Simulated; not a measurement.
Results of a calculation; reference values are marked as such.
All-electron atom: Cd III in [Kr] 4d10.

Level of theory: Dirac Kohn-Sham, PBE, spin-unpolarised, spherical densities, finite nucleus; Fermi nuclear charge, rms radius 4.6087 fm (a radial shooting solver on a logarithmic mesh with Libxc functionals).

Energy parts (eV):
total: -152246.029
kinetic: 159640.148
electron-nucleus: -368517.087
Hartree: 60828.242
exchange-correlation: -4197.332

Orbitals (lengths in bohr, moments of r in powers of bohr; <r^-3> diverges for s and p1/2):
orbital  occ.  eigenvalue (eV)  <r^-3>  small-component weight
1s1/2       2        -26527.12       -                3.10e-02
2s1/2       2        -3953.154       -                6.51e-03
2p1/2       2        -3681.524       -                6.52e-03
2p3/2       4        -3489.058    3751                6.25e-03
3s1/2       2        -752.1273       -                1.85e-03
3p1/2       2        -643.2554       -                1.79e-03
3p3/2       4        -608.8846   681.7                1.72e-03
3d3/2       4        -416.2169   105.5                1.60e-03
3d5/2       6        -409.2333   99.07                1.58e-03
4s1/2       2        -124.7471       -                4.76e-04
4p1/2       2         -89.8737       -                4.17e-04
4p3/2       4         -84.0596   115.2                3.95e-04
4d3/2       4         -30.8702   11.16                2.50e-04
4d5/2       6         -30.1533   10.33                2.44e-04

The highest occupied level is 4d5/2 at -30.153 eV. For comparison, the ionisation energy in NIST's Atomic Spectra Database is 37.47 eV (measured). In exact Kohn-Sham theory the highest level is minus the ionisation energy, but local and semilocal functionals leave it too shallow, through self-interaction and a potential that decays too fast; potentials with the right tail come closer. The density falls to 0.001 e/bohr^3 at r = 3.24 bohr. Summed over all electrons, <r^2> = 29.55 bohr^2, which gives a Langevin (diamagnetic) susceptibility term of -23.4 x 10^-6 cm^3/mol. The electron density at the nucleus is 1.595e+05 e/bohr^3.

The calculation behind this took 0.14 s (wall time) on one thread (processor not recorded).
